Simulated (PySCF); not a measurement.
PySCF input file for GeCl2, SMILES [Cl][Ge][Cl] (connectivity only; charge and spin as stated), neutral, multiplicity 1, ωB97X/def2-TZVPD. Geometry optimised at PBE0-D3(BJ)/def2-TZVP. The isomer is the one that the SMILES or the coordinates give; other isomers of the formula were not compared.

```python
import numpy as np
from pyscf import gto, scf, dft, lo
from pyscf.data import radii
from pyscf.prop.polarizability import rks as pol

mol = gto.M(
    atom='''
    Ge    0.00000000    0.00000000    0.72231599
    Cl    0.00000000   -1.67132113   -0.67982681
    Cl    0.00000000    1.67132113   -0.67982681
    ''',
    basis='def2-TZVPD',
    charge=0,
    spin=0,
    symmetry=True,
    max_memory=1600,
    verbose=4,
)
mf = dft.RKS(mol, xc='wb97x').density_fit(auxbasis='def2-universal-jkfit')
mf.grids.level = 3
mf.conv_tol = 1e-10
mf.max_cycle = 100
mf.kernel()
mf.analyze()

# [left out here: the lines that compute and print the populations, bond orders and multipoles]
```

Program output:

```
PySCF version 2.14.0

[INPUT] verbose = 4
[INPUT] num. atoms = 3
[INPUT] num. electrons = 66
[INPUT] charge = 0
[INPUT] spin (= nelec alpha-beta = 2S) = 0
[INPUT] symmetry True subgroup None
[INPUT] Mole.unit = angstrom
[INPUT] Symbol           X                Y                Z      unit          X                Y                Z       unit  Magmom
[INPUT]  1 Ge     0.000000000000   0.000000000000   0.722315990000 AA    0.000000000000   0.000000000000   1.364979396494 Bohr   0.0
[INPUT]  2 Cl     0.000000000000  -1.671321130000  -0.679826810000 AA    0.000000000000  -3.158339201899  -1.284686483037 Bohr   0.0
[INPUT]  3 Cl     0.000000000000   1.671321130000  -0.679826810000 AA    0.000000000000   3.158339201899  -1.284686483037 Bohr   0.0

nuclear repulsion = 309.662978894501
point group symmetry = C2v
symmetry origin: [0.00000000e+00 0.00000000e+00 4.00850994e-09]
symmetry axis x: [-1. -0. -0.]
symmetry axis y: [0. 1. 0.]
symmetry axis z: [0. 0. 1.]
num. orbitals of irrep A1 = 55
num. orbitals of irrep A2 = 21
num. orbitals of irrep B1 = 27
num. orbitals of irrep B2 = 43
number of shells = 50
number of NR pGTOs = 250
number of NR cGTOs = 146
basis = def2-TZVPD
ecp = {}


[settings echo left out]
init E= -2996.91577782387
HOMO (A1) = -0.293893018032101  LUMO (B1) = -0.0713350656622413  gap/eV = 6.05611
cycle= 1 E= -2997.46159655922  delta_E= -0.546  |g|= 0.751  |ddm|= 1.44
HOMO (B2) = -0.371616213753086  LUMO (B1) = -0.105152444844965  gap/eV = 7.25085
cycle= 2 E= -2997.47200927407  delta_E= -0.0104  |g|= 0.845  |ddm|= 1.03
HOMO (A1) = -0.38272728896472  LUMO (B1) = -0.0519486877398663  gap/eV = 9.00094
cycle= 3 E= -2997.55722493738  delta_E= -0.0852  |g|= 0.0332  |ddm|= 0.467
HOMO (A1) = -0.380733173786854  LUMO (B1) = -0.0423139303333766  gap/eV = 9.20886
cycle= 4 E= -2997.5576360136  delta_E= -0.000411  |g|= 0.0154  |ddm|= 0.0595
HOMO (A1) = -0.380691324363763  LUMO (B1) = -0.0427561979172069  gap/eV = 9.19568
[...]
MO #46 (A2 #5), energy= 0.182034790564318 occ= 0
MO #47 (A1 #21), energy= 0.190592007122049 occ= 0
MO #48 (B2 #14), energy= 0.212405238862818 occ= 0
MO #49 (B2 #15), energy= 0.234357040848763 occ= 0
MO #50 (A1 #22), energy= 0.239335956333932 occ= 0
MO #51 (B1 #9), energy= 0.252299201245117 occ= 0
MO #52 (A1 #23), energy= 0.281835201624003 occ= 0
MO #53 (B2 #16), energy= 0.293166354256465 occ= 0
MO #54 (A1 #24), energy= 0.299192669938783 occ= 0
MO #55 (B1 #10), energy= 0.306766210725836 occ= 0
MO #56 (B2 #17), energy= 0.314015015713144 occ= 0
MO #57 (A2 #6), energy= 0.318255221823867 occ= 0
MO #58 (A1 #25), energy= 0.31924989304095 occ= 0
MO #59 (A2 #7), energy= 0.337165256383727 occ= 0
MO #60 (B2 #18), energy= 0.358946607207173 occ= 0
MO #61 (A1 #26), energy= 0.406283866985671 occ= 0
MO #62 (B1 #11), energy= 0.427965853256964 occ= 0
MO #63 (A2 #8), energy= 0.444674018865802 occ= 0
MO #64 (B1 #12), energy= 0.456440103216629 occ= 0
MO #65 (A1 #27), energy= 0.485388918728408 occ= 0
MO #66 (B2 #19), energy= 0.527950945534786 occ= 0
MO #67 (A1 #28), energy= 0.54685931453033 occ= 0
MO #68 (B2 #20), energy= 0.549019434974024 occ= 0
MO #69 (A1 #29), energy= 0.571258933891586 occ= 0
MO #70 (A2 #9), energy= 0.61186205663795 occ= 0
MO #71 (B1 #13), energy= 0.613888720698338 occ= 0
MO #72 (A1 #30), energy= 0.636885100296436 occ= 0
MO #73 (B2 #21), energy= 0.664072472505527 occ= 0
MO #74 (B1 #14), energy= 0.686419787108793 occ= 0
MO #75 (B2 #22), energy= 0.698528900075472 occ= 0
MO #76 (A2 #10), energy= 0.705589207945017 occ= 0
MO #77 (B2 #23), energy= 0.707530265041274 occ= 0
MO #78 (B1 #15), energy= 0.71175677634352 occ= 0
MO #79 (A1 #31), energy= 0.713960428036712 occ= 0
MO #80 (A1 #32), energy= 0.718825869165497 occ= 0
MO #81 (B2 #24), energy= 0.732621917661845 occ= 0
MO #82 (A2 #11), energy= 0.734851722196614 occ= 0
MO #83 (A1 #33), energy= 0.787808523378352 occ= 0
MO #84 (A1 #34), energy= 0.835306995065835 occ= 0
MO #85 (B2 #25), energy= 0.872253969264325 occ= 0
MO #86 (B1 #16), energy= 1.08225147745662 occ= 0
MO #87 (A1 #35), energy= 1.08981925705759 occ= 0
MO #88 (A2 #12), energy= 1.09302330860911 occ= 0
MO #89 (A1 #36), energy= 1.12123956617331 occ= 0
MO #90 (B1 #17), energy= 1.13273633111723 occ= 0
MO #91 (B2 #26), energy= 1.15643658128146 occ= 0
MO #92 (A1 #37), energy= 1.18887294112748 occ= 0
MO #93 (B2 #27), energy= 1.23126517806509 occ= 0
MO #94 (B1 #18), energy= 1.26734960076133 occ= 0
MO #95 (B2 #28), energy= 1.30637138048893 occ= 0
MO #96 (A2 #13), energy= 1.30902600130338 occ= 0
MO #97 (A1 #38), energy= 1.32669746340164 occ= 0
MO #98 (B2 #29), energy= 1.46757833282384 occ= 0
MO #99 (A1 #39), energy= 1.5301609397543 occ= 0
MO #100 (B1 #19), energy= 2.03029583281271 occ= 0
MO #101 (A2 #14), energy= 2.03205583892034 occ= 0
MO #102 (B2 #30), energy= 2.03448243476966 occ= 0
MO #103 (A1 #40), energy= 2.04296609730455 occ= 0
MO #104 (B1 #20), energy= 2.0597792026543 occ= 0
MO #105 (B2 #31), energy= 2.06702710704917 occ= 0
MO #106 (A1 #41), energy= 2.07650178891552 occ= 0
MO #107 (A2 #15), energy= 2.08097573807327 occ= 0
MO #108 (B2 #32), energy= 2.09751618663143 occ= 0
MO #109 (A1 #42), energy= 2.1070977887027 occ= 0
MO #110 (A2 #16), energy= 2.18875470288018 occ= 0
MO #111 (B1 #21), energy= 2.19197889496935 occ= 0
MO #112 (B2 #33), energy= 2.19466763647781 occ= 0
MO #113 (A1 #43), energy= 2.19549131207704 occ= 0
MO #114 (A2 #17), energy= 2.19577443322179 occ= 0
MO #115 (B2 #34), energy= 2.20447555361513 occ= 0
MO #116 (A1 #44), energy= 2.21183554387912 occ= 0
MO #117 (B1 #22), energy= 2.25794589238918 occ= 0
MO #118 (B1 #23), energy= 2.37051924112616 occ= 0
MO #119 (A1 #45), energy= 2.39498688014329 occ= 0
MO #120 (B2 #35), energy= 2.41668735498902 occ= 0
MO #121 (A2 #18), energy= 2.41756087477666 occ= 0
MO #122 (B1 #24), energy= 2.43628259075391 occ= 0
MO #123 (A2 #19), energy= 2.46077728736537 occ= 0
MO #124 (A1 #46), energy= 2.48000353363894 occ= 0
MO #125 (B2 #36), energy= 2.50906667585484 occ= 0
MO #126 (B2 #37), energy= 2.5593692015208 occ= 0
MO #127 (A1 #47), energy= 2.56242732397569 occ= 0
MO #128 (A1 #48), energy= 2.73471661598005 occ= 0
MO #129 (A1 #49), energy= 2.82740503714211 occ= 0
MO #130 (B1 #25), energy= 2.85214402292746 occ= 0
MO #131 (B2 #38), energy= 2.8803696665386 occ= 0
MO #132 (A2 #20), energy= 2.90880213814515 occ= 0
MO #133 (B2 #39), energy= 2.97917696458761 occ= 0
MO #134 (A1 #50), energy= 3.04239551215088 occ= 0
MO #135 (B1 #26), energy= 3.84305619367999 occ= 0
MO #136 (A1 #51), energy= 4.26020220894001 occ= 0
MO #137 (B2 #40), energy= 4.75829191616978 occ= 0
MO #138 (A1 #52), energy= 5.42501576172626 occ= 0
MO #139 (B1 #27), energy= 10.8743634998355 occ= 0
MO #140 (A2 #21), energy= 10.8788872623725 occ= 0
MO #141 (B2 #41), energy= 10.9125103979097 occ= 0
MO #142 (A1 #53), energy= 10.92243809344 occ= 0
MO #143 (A1 #54), energy= 11.1851471010459 occ= 0
MO #144 (B2 #42), energy= 11.2348963592818 occ= 0
MO #145 (B2 #43), energy= 25.2199115348143 occ= 0
MO #146 (A1 #55), energy= 25.266124290499 occ= 0
 ** Mulliken pop on meta-lowdin orthogonal AOs  **
 ** Mulliken pop  **
pop of  0 Ge 1s           1.99998
pop of  0 Ge 2s           1.99969
pop of  0 Ge 3s           1.99898
pop of  0 Ge 4s           1.80692
pop of  0 Ge 5s           0.00863
pop of  0 Ge 6s           0.00085
pop of  0 Ge 7s           0.00043
pop of  0 Ge 2px          1.99995
pop of  0 Ge 2py          1.99995
pop of  0 Ge 2pz          1.99995
pop of  0 Ge 3px          1.99976
pop of  0 Ge 3py          1.99977
pop of  0 Ge 3pz          1.99980
pop of  0 Ge 4px          0.24816
pop of  0 Ge 4py          0.49090
pop of  0 Ge 4pz          0.78661
pop of  0 Ge 5px          0.00098
pop of  0 Ge 5py          0.01198
pop of  0 Ge 5pz          0.00477
pop of  0 Ge 6px          0.00011
pop of  0 Ge 6py          0.00031
pop of  0 Ge 6pz          0.00022
pop of  0 Ge 3dxy         1.99962
pop of  0 Ge 3dyz         1.99941
pop of  0 Ge 3dz^2        1.99959
pop of  0 Ge 3dxz         1.99963
pop of  0 Ge 3dx2-y2      1.99951
pop of  0 Ge 4dxy         0.00409
pop of  0 Ge 4dyz         0.00636
pop of  0 Ge 4dz^2        0.00393
pop of  0 Ge 4dxz         0.00300
pop of  0 Ge 4dx2-y2      0.00499
pop of  0 Ge 5dxy         0.00270
pop of  0 Ge 5dyz         0.00233
pop of  0 Ge 5dz^2        0.00251
pop of  0 Ge 5dxz         0.00226
pop of  0 Ge 5dx2-y2      0.00295
pop of  0 Ge 6dxy         0.00004
pop of  0 Ge 6dyz         0.00064
pop of  0 Ge 6dz^2        0.00003
pop of  0 Ge 6dxz         0.00003
pop of  0 Ge 6dx2-y2      0.00012
pop of  0 Ge 7dxy         0.00009
pop of  0 Ge 7dyz         0.00006
pop of  0 Ge 7dz^2        0.00017
pop of  0 Ge 7dxz         0.00005
pop of  0 Ge 7dx2-y2      0.00017
pop of  0 Ge 4f-3         0.00043
pop of  0 Ge 4f-2         0.00096
pop of  0 Ge 4f-1         0.00107
pop of  0 Ge 4f+0         0.00050
pop of  0 Ge 4f+1         0.00012
pop of  0 Ge 4f+2         0.00133
pop of  0 Ge 4f+3         0.00054
pop of  1 Cl 1s           1.99999
pop of  1 Cl 2s           1.99974
pop of  1 Cl 3s           1.87833
pop of  1 Cl 4s           0.00227
pop of  1 Cl 5s           0.00106
pop of  1 Cl 6s           0.00038
pop of  1 Cl 2px          1.99993
pop of  1 Cl 2py          1.99992
pop of  1 Cl 2pz          1.99993
pop of  1 Cl 3px          1.86305
pop of  1 Cl 3py          1.72674
pop of  1 Cl 3pz          1.80323
pop of  1 Cl 4px          0.00038
pop of  1 Cl 4py          0.00219
pop of  1 Cl 4pz          0.00177
pop of  1 Cl 5px          0.00026
pop of  1 Cl 5py          0.00047
pop of  1 Cl 5pz          0.00050
pop of  1 Cl 6px          0.00033
pop of  1 Cl 6py          0.00017
pop of  1 Cl 6pz          0.00029
pop of  1 Cl 7px          0.00007
pop of  1 Cl 7py          0.00008
pop of  1 Cl 7pz          0.00007
pop of  1 Cl 3dxy         0.00230
pop of  1 Cl 3dyz         0.00701
pop of  1 Cl 3dz^2        0.00225
pop of  1 Cl 3dxz         0.00183
pop of  1 Cl 3dx2-y2      0.00306
pop of  1 Cl 4dxy         0.00021
pop of  1 Cl 4dyz         0.00057
pop of  1 Cl 4dz^2        0.00048
pop of  1 Cl 4dxz         0.00029
pop of  1 Cl 4dx2-y2      0.00039
pop of  1 Cl 5dxy         0.00001
pop of  1 Cl 5dyz         0.00013
pop of  1 Cl 5dz^2        0.00020
pop of  1 Cl 5dxz         0.00005
pop of  1 Cl 5dx2-y2      0.00010
pop of  1 Cl 4f-3         0.00008
pop of  1 Cl 4f-2         0.00017
pop of  1 Cl 4f-1         0.00028
pop of  1 Cl 4f+0         0.00012
pop of  1 Cl 4f+1         0.00001
pop of  1 Cl 4f+2         0.00030
pop of  1 Cl 4f+3         0.00007
pop of  2 Cl 1s           1.99999
pop of  2 Cl 2s           1.99974
pop of  2 Cl 3s           1.87833
pop of  2 Cl 4s           0.00227
pop of  2 Cl 5s           0.00106
pop of  2 Cl 6s           0.00038
pop of  2 Cl 2px          1.99993
pop of  2 Cl 2py          1.99992
pop of  2 Cl 2pz          1.99993
pop of  2 Cl 3px          1.86305
pop of  2 Cl 3py          1.72674
pop of  2 Cl 3pz          1.80323
pop of  2 Cl 4px          0.00038
pop of  2 Cl 4py          0.00219
pop of  2 Cl 4pz          0.00177
pop of  2 Cl 5px          0.00026
pop of  2 Cl 5py          0.00047
pop of  2 Cl 5pz          0.00050
pop of  2 Cl 6px          0.00033
pop of  2 Cl 6py          0.00017
pop of  2 Cl 6pz          0.00029
pop of  2 Cl 7px          0.00007
pop of  2 Cl 7py          0.00008
pop of  2 Cl 7pz          0.00007
pop of  2 Cl 3dxy         0.00230
pop of  2 Cl 3dyz         0.00701
pop of  2 Cl 3dz^2        0.00225
pop of  2 Cl 3dxz         0.00183
pop of  2 Cl 3dx2-y2      0.00306
pop of  2 Cl 4dxy         0.00021
pop of  2 Cl 4dyz         0.00057
pop of  2 Cl 4dz^2        0.00048
pop of  2 Cl 4dxz         0.00029
pop of  2 Cl 4dx2-y2      0.00039
pop of  2 Cl 5dxy         0.00001
pop of  2 Cl 5dyz         0.00013
pop of  2 Cl 5dz^2        0.00020
pop of  2 Cl 5dxz         0.00005
pop of  2 Cl 5dx2-y2      0.00010
pop of  2 Cl 4f-3         0.00008
pop of  2 Cl 4f-2         0.00017
pop of  2 Cl 4f-1         0.00028
pop of  2 Cl 4f+0         0.00012
pop of  2 Cl 4f+1         0.00001
pop of  2 Cl 4f+2         0.00030
pop of  2 Cl 4f+3         0.00007
 [note: PySCF takes these on meta-Lowdin orbitals]
 ** Mulliken atomic charges  **
charge of    0Ge =      0.60210
charge of    1Cl =     -0.30105
charge of    2Cl =     -0.30105
Dipole moment(X, Y, Z, Debye):  0.00000, -0.00000,  2.07700
Mulliken charges [ 0.6378 -0.3189 -0.3189] spin [0. 0. 0.]
lowdin charges [ 0.2116 -0.1058 -0.1058] spin [0. 0. 0.]
meta_lowdin charges [ 0.6021 -0.301  -0.301 ] spin [0. 0. 0.]
IAO charges [ 0.6345 -0.3172 -0.3172] spin [0. 0. 0.]
bond order Ge1-Cl2: Mayer 1.026, Wiberg (Lowdin) 2.159
bond order Ge1-Cl3: Mayer 1.026, Wiberg (Lowdin) 2.159
bond order Cl2-Cl3: Mayer -0.007, Wiberg (Lowdin) 0.394
dipole / D [ 0.    -0.     2.077] traceless quadrupole (Buckingham) / D A [[ 4.1629  0.      0.    ]
 [ 0.     -5.0561  0.    ]
 [ 0.      0.      0.8932]]
ESP charges [ 0.3294 -0.1647 -0.1647]
Isotropic polarizability 60.7122822317
Polarizability anisotropy 25.1258451784
```

The calculation finished and met its thresholds.
